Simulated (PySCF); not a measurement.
Job file and geometry (Å, from PBE0-D3(BJ)/def2-SVP) of an NMR shielding run on SMILES O=Cc1ccsc1, C5H4OS, GIAO PBE0/pcSseg-1 NMR shielding, non-relativistic, gas phase in PySCF 2.14.0, density-fitted response routines; density fitting, a coarse starting grid and PySCF grid level 2 are the driver's defaults:

```
{"job": {"kind": "nmr", "xc": "PBE0", "basis": "pcSseg-1"}, "charge": 0, "multiplicity": 1}
O     -2.360322    -1.259410     0.017174
C     -1.862569    -0.161089    -0.012764
C     -0.414808     0.088352    -0.005994
C      0.574452    -0.942202     0.039587
C      1.843237    -0.439639     0.033468
S      1.847137     1.284098    -0.029488
C      0.141976     1.348915    -0.046376
H     -2.495881     0.762201    -0.047966
H      0.321251    -2.001926     0.075130
H      2.786504    -0.983961     0.062236
H     -0.380977     2.304660    -0.084994
```

Task: What does the program print?

Result: 
```
coarse grid: 10624 points
cycle   1  E = -665.6581778605  dE =  1.349e+00  |g| = 7.712e-01  |ddm| = 3.412e+00
cycle   2  E = -665.1727119513  dE =  4.855e-01  |g| = 1.700e+00  |ddm| = 3.409e+00
cycle   3  E = -665.7801390926  dE = -6.074e-01  |g| = 1.215e-01  |ddm| = 2.798e+00
cycle   4  E = -665.7812635066  dE = -1.124e-03  |g| = 1.045e-01  |ddm| = 2.274e-01
cycle   5  E = -665.7840284294  dE = -2.765e-03  |g| = 2.293e-02  |ddm| = 1.244e-01
cycle   6  E = -665.7841543262  dE = -1.259e-04  |g| = 8.533e-03  |ddm| = 2.939e-02
cycle   7  E = -665.7841717371  dE = -1.741e-05  |g| = 2.250e-03  |ddm| = 8.517e-03
cycle   8  E = -665.7841727802  dE = -1.043e-06  |g| = 6.636e-04  |ddm| = 3.160e-03
final grid: 100488 points
cycle   9  E = -665.8390764541  dE = -1.903e-06  |g| = 1.290e-02  |ddm| = 3.300e-02
cycle  10  E = -665.8389781144  dE =  9.834e-05  |g| = 2.539e-02  |ddm| = 3.654e-02
cycle  11  E = -665.8391104595  dE = -1.323e-04  |g| = 2.297e-03  |ddm| = 2.595e-02
cycle  12  E = -665.8391116056  dE = -1.146e-06  |g| = 3.294e-04  |ddm| = 2.370e-03
cycle  13  E = -665.8391116320  dE = -2.640e-08  |g| = 1.527e-04  |ddm| = 5.720e-04
cycle  14  E = -665.8391116378  dE = -5.836e-09  |g| = 4.575e-05  |ddm| = 1.810e-04
cycle  15  E = -665.8391116383  dE = -5.125e-10  |g| = 1.015e-05  |ddm| = 5.118e-05
converged SCF energy = -665.8391116383

GIAO shielding tensors (ppm)
atom      isotropic    diamagn.    paramagn.     s11        s22        s33       span
  0 O     -322.640     398.790    -721.430   -926.253   -403.719    362.051   1288.304
  1 C       -1.314     241.303    -242.617    -92.804     -0.962     89.825    182.628
  2 C       35.962     261.773    -225.811    -24.146      8.260    123.772    147.917
  3 C       52.958     248.902    -195.943    -36.673     36.968    158.580    195.252
  4 C       50.059     260.565    -210.506    -38.700     48.666    140.212    178.912
  5 S      257.890    1055.887    -797.997    135.933    251.916    385.820    249.887
  6 C       40.152     256.635    -216.483    -48.621     20.382    148.694    197.315
  7 H       21.380      27.009      -5.629     18.174     21.789     24.176      6.002
  8 H       23.391      31.135      -7.744     19.623     23.542     27.007      7.385
  9 H       24.075      29.998      -5.924     20.921     24.532     26.770      5.849
 10 H       23.632      31.104      -7.472     21.589     23.522     25.785      4.196
```

Task: Turn these shieldings into chemical shifts. Shifts are taken against calculated references (same method and geometry level): H2O for 17O (σ = 334.56 ppm); 13C (σ = 184.41 ppm) and 1H (σ = 31.27 ppm) vs TMS; CS2 for 33S (σ = 495.66 ppm).

Result: Averaging equivalent atoms: O 0: 657.2; C 1: 185.7; C 2: 148.4; C 6: 144.3; C 4: 134.3; C 3: 131.4; S 5: 238; H 7: 9.89; H 8: 7.88; H 10: 7.64; H 9: 7.19 ppm. Unscaled 17O shifts of doubly bonded oxygen tend to come out too high, by tens of ppm or more. Experimental scales use liquid or dissolved standards, which lie at an offset from isolated H2O (liquid H2O: subtract about 36 ppm).

Size and cost of the density-fitted run: 146 basis functions, roughly 12 core-seconds.
